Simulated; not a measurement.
Species: U IV. Configuration: [Rn] 5f3.

Calculated with a radial shooting solver on a logarithmic mesh with Libxc functionals: scalar-relativistic Kohn-Sham, PBE, spin-polarised, spherical densities, finite nucleus; open shells are filled with parallel spins first (spin-orbit coupling, left out, can overturn this in heavy ions); Fermi nuclear charge, rms radius 5.8571 fm.

Energy parts (hartree):
part                       energy
total                 -27960.0859
kinetic                32835.4261
electron-nucleus      -70660.0907
Hartree                10335.6612
exchange-correlation    -471.0825

Orbitals (lengths in bohr, moments of r in powers of bohr; <r^-3> diverges for s and p1/2; r(90%) holds 90 % of the orbital's charge):
orbital,occ.,eigenvalue (hartree),r(90%),<r>,<r^-3>,<r^4>
1s down,1,-4260.802,0.0253,0.01366,-,1.961e-07
1s up,1,-4260.802,0.0253,0.01366,-,1.961e-07
2s up,1,-797.4520,0.0896,0.05733,-,0.00002685
2s down,1,-797.4519,0.0896,0.05733,-,0.00002685
2p up,3,-663.1867,0.0874,0.05340,47490,0.00002441
2p down,3,-663.1866,0.0874,0.05340,47490,0.00002441
3s up,1,-201.9845,0.217,0.1479,-,0.0009469
3s down,1,-201.9748,0.217,0.1479,-,0.0009469
3p up,3,-164.6857,0.228,0.1521,11520,0.001128
3p down,3,-164.6756,0.228,0.1521,11520,0.001128
3d up,5,-132.1959,0.214,0.1383,1281,0.0008712
3d down,5,-132.1881,0.214,0.1383,1281,0.0008711
4s up,1,-52.08907,0.458,0.3203,-,0.01915
4s down,1,-52.08266,0.458,0.3203,-,0.01915
4p up,3,-39.89580,0.498,0.3449,3027,0.02658
4p down,3,-39.89053,0.498,0.3449,3027,0.02657
4d up,5,-27.58298,0.529,0.3580,306.7,0.03346
4d down,5,-27.57726,0.529,0.3580,306.6,0.03344
4f up,7,-14.53348,0.550,0.3546,68.45,0.03876
4f down,7,-14.52418,0.549,0.3546,68.44,0.03868
5s up,1,-12.22631,0.942,0.6679,-,0.3480
5s down,1,-12.19357,0.941,0.6669,-,0.3459
5p up,3,-8.46446,1.07,0.7520,712.2,0.5748
5p down,3,-8.41984,1.07,0.7506,716.3,0.5704
5d up,5,-4.49340,1.29,0.8843,58.55,1.192
5d down,5,-4.43555,1.28,0.8822,59.03,1.184
6s up,1,-2.61374,2.07,1.464,-,8.100
6s down,1,-2.54941,2.08,1.470,-,8.278
6p up,3,-1.69470,2.54,1.776,120.1,18.12
6p down,3,-1.64346,2.57,1.792,116.7,18.85
5f up,3,-0.97190,2.24,1.403,5.728,11.26
5f down,0,-0.90963,2.29,1.425,5.645,12.46

The highest occupied level is 5f up at -26.447 eV. Summed over all electrons, <r^2> = 52.00 bohr^2, which gives a Langevin (diamagnetic) susceptibility term of -41.2 x 10^-6 cm^3/mol. For comparison, the ionisation energy in NIST's Atomic Spectra Database is 37 eV (measured). In exact Kohn-Sham theory the highest level is minus the ionisation energy, but local and semilocal functionals leave it too shallow, through self-interaction and a potential that decays too fast; potentials with the right tail come closer. The electron density at the nucleus is 6.766e+06 e/bohr^3 (large components only).

Timing: the run behind this took 0.25 s (wall time) on one thread (processor not recorded).
